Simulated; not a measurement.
Species: neutral aluminium. Configuration: [Ne] 3s2 3p1 (the NIST ground configuration).

Calculated with a radial shooting solver on a logarithmic mesh with Libxc functionals: scalar-relativistic Kohn-Sham, OLYP, spin-polarised, spherical densities, point nucleus; open shells are filled with parallel spins first.

Energy parts (eV):
part                      energy
total                  -6607.700
kinetic                 6620.382
electron-nucleus      -15800.961
Hartree                 3079.038
exchange-correlation    -506.160

Orbitals (lengths in bohr, moments of r in powers of bohr; r(90%) holds 90 % of the orbital's charge):
orbital  occ.  eigenvalue (eV)  r(90%)      <r^4>     <r>   <1/r>
1s up       1        -1511.087   0.215  0.0009824  0.1202   12.63
1s down     1        -1511.039   0.215  0.0009822  0.1202   12.63
2s up       1        -108.7678   0.985     0.4077  0.6238   2.344
2s down     1        -108.7390   0.986     0.4081  0.6241   2.343
2p up       3         -70.0111    1.01     0.4819  0.6009   2.214
2p down     3         -69.9596    1.01     0.4812  0.6013   2.212
3s up       1          -7.8461    3.88      98.19   2.551  0.5213
3s down     1          -7.0512    3.97      109.1   2.571  0.5235
3p up       1          -2.8116    5.43      396.9   3.403  0.3912
3p down     0          -2.1803    6.19      619.3   3.756  0.3625

The highest occupied level is 3p up at -2.812 eV. Summed over all electrons, <r^2> = 33.06 bohr^2, which gives a Langevin (diamagnetic) susceptibility term of -26.2 x 10^-6 cm^3/mol.

The run behind this needed 0.17 s of wall time on one thread (processor not recorded).
